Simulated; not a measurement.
Basis sets compared for In(OEt2)F3 (C₄H₁₀F₃InO). The state is a singlet with charge 0. Geometry PBE-D4/def2-SVP. The program on 2 threads of AMD EPYC 7R13 on a shared host and a share (18 GiB) of an NVIDIA H100 80GB HBM3; times are rough, and most runs start from earlier orbitals.

```xyz
19

In    0.2643   -1.8381   -1.5705
O    -0.1008   -0.2254   -0.0143
C     0.8619    0.8650   -0.1299
C     2.2106    0.3704    0.3529
C    -1.5041    0.1699    0.0477
C    -1.9006    0.5889    1.4505
H     0.4939    1.7098    0.4881
H     0.8864    1.1806   -1.1959
H     2.1856    0.1425    1.4367
H     2.5196   -0.5536   -0.1802
H     2.9799    1.1469    0.1723
H    -1.6802    0.9730   -0.7015
H    -2.0561   -0.7352   -0.2772
H    -1.3544    1.4903    1.7944
H    -2.9827    0.8290    1.4708
H    -1.7154   -0.2318    2.1710
F     0.4291   -0.5120   -3.0346
F    -1.4978   -2.7023   -1.2974
F     1.9609   -2.6679   -0.9828
```

In the def2 sets In takes a core potential; there is no spin–orbit coupling.

Binding counts from free atoms (In doublet, O triplet, C triplet, H doublet, F doublet) in the same basis, without a counterpoise term.

| level | functions | energy (Eh) | HOMO (eV) | LUMO (eV) | binding per atom (eV) | wall time |
| --- | --- | --- | --- | --- | --- | --- |
| PBE-D4/def2-SVP | 188 | -722.4410 | -7.43 | -2.92 | 4.02 | 2.3 s |
| PBE0-D4/def2-SVP | 188 | -722.4652 | -9.13 | -2.01 | 3.92 | 3.1 s |

Estimate the rows for PBE-D4/def2-TZVP (with forces), PBE0-D4/def2-TZVP.


```tsv
level	functions	energy (Eh)	HOMO (eV)	LUMO (eV)	binding per atom (eV)	wall time
PBE-D4/def2-TZVP (with forces)	358	-723.0936	-7.59	-3.19	3.98	2.5 s
PBE0-D4/def2-TZVP	358	-723.1089	-9.20	-2.22	3.89	1.9 s
```
